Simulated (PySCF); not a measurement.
## Spectroscopy problems

Theoretical values (PySCF 2.14.0 with density-fitted response routines): GFN2-xTB structure, shieldings: GIAO PBE0/pcSseg-1. Averaged over atoms made equivalent by symmetry, fast rotation or ring inversion, a single conformation, isolated molecule, non-relativistic Hamiltonian.

Scale: TMS for ¹H (σref 31.72) and ¹³C (σref 186.93) (reference shieldings calculated alike). Splittings of carbon signals by F and P are missing where no couplings were computed. Where no couplings were computed, multiplicities follow the n + 1 count of equivalent neighbours, and m marks all less simple cases (inequivalent or close neighbours, rings, F or P nearby). Shifts are as computed. Against solution values, carbons near 30 ppm lie about +3 ppm off and those near 130 ppm about +5 ppm; carbons on Cl a further +6 ppm. Of 1211 compounds with measured shifts, 218 miss one by over three times the rms of a fit or turn the order of signals round; such compounds aren't used in these exercises. Carbons bonded to Cl come out too deshielded.

**Question.** C7H4ClNO. ¹H NMR (300 MHz, computed): δ 8.73 (m, 1H), 7.89 (d, 1H), 7.81 (d, 1H), 7.60 (m, 1H). ¹³C{¹H} NMR (computed): δ 167.4 (C), 149.9 (CH), 134.6 (CH), 130.8 (C), 129.4 (CH), 128.1 (C), 124.6 (CH). Give a structure.

**Answer.** SMILES C1(Cl)=C2C(=CC=C1)C=NO2. Rings plus π bonds: 6 (2 rings in the answer). 7 carbon signals for 7 carbons: no two carbons are equivalent. Carbon types of the structure: 3 × C, 4 × CH, which accounts for all hydrogens. δC 149.9: aromatic CH next to a ring nitrogen; the adjacent pyridine-type nitrogen withdraws density from it. δC 134.6, 129.4, 124.6: aromatic CH. δC 128.1: aromatic carbon bearing chlorine. δH 8.73: hydrogen on an aromatic CH next to a ring nitrogen; ring current plus the neighbouring ring nitrogen.

The shifts were computed for this structure.

**Question.** C7H13FO. ¹H NMR (400 MHz, computed): δ 2.58 (m, 2H), 1.68 (t, 2H), 0.94 (s, 9H). ¹³C{¹H} NMR (computed): δ 174.9 (C), 41.0 (CH2), 33.0 (C), 30.8 (CH2), 30.7 (CH3). What is it?

**Answer.** SMILES CC(C)(C)CCC(=O)F. Rings plus π bonds: 1 (no ring in the answer). 5 carbon signals for 7 carbons: some carbons are equivalent by symmetry or fast rotation. Carbon types of the structure: 2 × C, 2 × CH2, 3 × CH3, which accounts for all hydrogens. δC 174.9: carbonyl carbon. δC 33.0: quaternary sp3 carbon; a saturated carbon with 4 carbon neighbours and no heteroatom attached. δC 30.8: sp3 CH2 α to a carbonyl; α to the electron-withdrawing carbonyl group. δC 30.7: methyl carbon; a saturated carbon with 1 carbon neighbour and no heteroatom attached.

The data come from this structure; uniqueness wasn't tested.

Of two timed runs behind this (PBE0/pcSseg-1 NMR shielding; inputs of 14 to 22 atoms), the shorter needed 54 s of wall time and the longer 66 s, on one thread of Arm Neoverse V1 (where recorded). Some hosts were shared, so the times are rough.
